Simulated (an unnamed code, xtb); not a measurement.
One start relaxed at several levels (xtb for GFN2-xTB, else the unnamed code in def2-TZVP; the unnamed code runs unrestricted): H3O4Si (intended: SMILES [O][Si](O)(O)O), every atom displaced at random, sigma 0.10 A.

```xyz
8

O     -0.4760    -0.1065     1.6756
Si    -0.1370    -0.0002     0.2097
O      0.7855    -1.3118    -0.3115
O     -1.2310     0.1229    -1.0137
O      0.8773     1.1832     0.3428
H      0.5899    -1.8203    -0.9032
H     -1.9111     0.6212    -0.7197
H      1.5025     1.3115     0.7198
```
Charge 0, spin multiplicity 2.

Bonds are judged by distance (1.2 times the sum of covalent radii, 1.32 for bridging hydrogen, 1.5 where pieces are held stiffly; atoms across a flat four-ring of two O, N, S or halogen bridges, and doubly bridged s-block atoms, are not joined).

The multiplicity alone is fixed; the levels may sit in different spatial states.

```json
[
 {"level": "GFN2-xTB", "first stationary point": "minimum", "lowering from it (kcal/mol)": "0.0", "final structure": "same bonds", "point group": "C1", "O–Si bonds (Å)": "1.583 to 1.676", "O–H bonds (Å)": "0.953 to 0.956", "lowest mode (cm⁻¹)": "155", "rough cost (core-s, shared machine)": "-"},
 {"level": "PBE", "first stationary point": "minimum", "lowering from it (kcal/mol)": "0.0", "final structure": "same bonds", "point group": "C1", "O–Si bonds (Å)": "1.643 to 1.664", "O–H bonds (Å)": "0.970 to 0.972", "lowest mode (cm⁻¹)": "125", "rough cost (core-s, shared machine)": "400"},
 {"level": "PBE0", "first stationary point": "minimum", "lowering from it (kcal/mol)": "0.0", "final structure": "same bonds", "point group": "C1", "O–Si bonds (Å)": "1.622 to 1.656", "O–H bonds (Å)": "0.958 to 0.959", "lowest mode (cm⁻¹)": "134", "rough cost (core-s, shared machine)": "900"}
]
```

GFN2-xTB: This xTB method has no spin polarisation; the multiplicity only sets the occupations.
PBE, PBE0: At the end point <S²> = 0.75.
